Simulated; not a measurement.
Ideal-gas functions of FH$_{2}$SeSn, SMILES `[F][SnH][SeH]` radical at 500 K and 1 bar, from a frequency run at PBE0-D4/def2-TZVP.

Molar mass 218.68 g/mol, point group C1 (symmetry number 1), electronic degeneracy 2, moments of inertia 58.179, 361.55, 413.506 u Å². Harmonic wavenumbers (cm⁻¹, unscaled): 77, 152, 235, 436, 503, 591, 612, 1770, 2443.

Use S(trans) = R[1.5 ln M + 2.5 ln T − 1.1517]; rotational temperatures θ = 24.2544 K / I; S(rot) = R[ln(√π/σ · √(T³/θAθBθC)) + 1.5]; for each mode x = 1.438777 ν̃/T, S = R[x/(eˣ − 1) − ln(1 − e⁻ˣ)] and H = RT x/(eˣ − 1); 1 cm⁻¹ = 0.0119627 kJ/mol; R = 8.31446 J/(mol·K).

By hand: the entropy, in J/(mol·K).

Translation 186.8. Rotation: θ = 0.4169, 0.0671, 0.0587 K, giving 121.4. Vibration, mode by mode: 20.86, 15.26, 11.72, 6.95, 5.93, 4.83, 4.61, 0.31, 0.06, in all 70.5. Electronic 5.8. Sum 384.5 J/(mol·K).

By hand: H − E and G − E in kJ/mol, counted from the electronic energy.

Zero-point energy ½ × 6819 × 0.0119627 = 40.8; thermal vibration 17.1; translation, rotation and pV give 4 RT = 16.6. H − E = 74.5 kJ/mol, and G − E = 74.5 − 500 × 384.5/1000 = -117.8 kJ/mol.

Vibration gives 18 % of the entropy, 20.9 J/(mol·K) of it from the mode under 150 cm⁻¹: soft modes count most, and the harmonic formula is weakest for them. The sum counts one conformer and one mirror image; others add a mixing term.

Wall times of runs on this molecule (5 atoms): PBE0-D4/def2-TZVP relaxation, 70 s; PBE0-D4/def2-TZVP vibrational analysis, 1.7 min. They ran on 2 threads of AMD EPYC 7R13. The hosts were shared with other jobs. The program was a development build.
